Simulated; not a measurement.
Reactions of `COC#C[SiH3]`.

Calculated with an electronic-structure code (gas phase, PBE0-D4/def2-TZVP geometries, no zero-point term in ΔE). CCSD(T)/CBS is the MP2 limit (def2-TZVPP, def2-QZVPP) plus CCSD(T) − MP2 in def2-TZVPP, frozen cores. This one scheme is used for every species, atoms too. No spin–orbit coupling; open shells (•) take unrestricted orbitals. Spin–orbit coupling would lower the free atoms: a little for C, O, Si. One conformer a species, not always the lowest.

```tsv
reaction	CCSD/CBS(def2) (kcal/mol)
`COC#C[SiH3]` + NH₃ → `COC#CN` + SiH₄	28.7
`COC#C[SiH3]` + `O[SiH3]` → `COC#CO[SiH3]` + SiH₄	39.3
`COC#C[SiH3]` → 3 C• + 6 H• + O• + Si•	987.4
`COC#C[SiH3]` + `CO[SiH](N)N` → `N[SiH](N)O[SiH3]` + `CC#COC`	-31.9
`COC#C[SiH3]` + `[SiH3]S` → `[SiH3]C#CS[SiH3]` + CH₃OH	-9.6
`COC#C[SiH3]` → `C#C[SiH2]CO`	-14.9
`COC#C[SiH3]` + `C=CCF` → `FC/C=C/[SiH3]` + `C#COC`	10.5
`COC#C[SiH3]` + `C#CN` → `C#CN[SiH3]` + `C#COC`	-1.4
`COC#C[SiH3]` + `BO[SiH2]S` → `BO[SiH2]S[SiH3]` + `C#COC`	-3.9
`COC#C[SiH3]` + `O[SiH]([SiH3])Cl` → `CO[SiH]([SiH3])Cl` + `OC#C[SiH3]`	2.9
```

(1) Give the CCSD(T)/CBS values in the same order. (An estimate is asked.)

Largest T1 diagnostic: 0.013, for `[SiH3]C#CS[SiH3]`.

Answers

(1) The calculation gave: 29.2, 39.5, 1004.2, -31.1, -10.2, -15.0, 10.6, -1.0, -4.1, 3.1 kcal/mol.

Wall-clock times of runs on species here: PBE0-D4/def2-TZVP vibrational analysis (16 runs), 7.5 s to 3.2 min each. They ran on 2 to 4 threads of various AMD EPYC, Arm Neoverse and Intel Xeon processors (where recorded). Some shared hosts; development build.
